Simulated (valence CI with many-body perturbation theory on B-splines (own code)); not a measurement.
# Which ion has this spectrum?

A relativistic CI+MBPT calculation for an atom or ion with 51 electrons gives these levels (cm⁻¹):

```csv
J,Parity,E,g
5/2,odd,0.0,0.74
7/2,odd,136877,0.97
5/2,odd,149112,0.91
3/2,odd,156437,0.84
1/2,odd,171791,-0.09
15/2,odd,180964,0.99
9/2,odd,184824,1.00
11/2,odd,197984,1.00
13/2,odd,203562,0.99
7/2,odd,213578,1.08
9/2,odd,236283,1.09
5/2,odd,254150,1.27
11/2,odd,263352,1.12
3/2,odd,275512,1.52
```

The energies are calculated, and their last digits are not significant.

Which is it?
A. Md50+
B. Es48+
C. No51+
D. Cm45+

B. Es48+, ground level (4f5/2^5) J=5/2.

Cost: the run behind this needed 7.5 min of wall time on one thread of Intel Xeon at 2.3 GHz. The host was shared with other jobs.
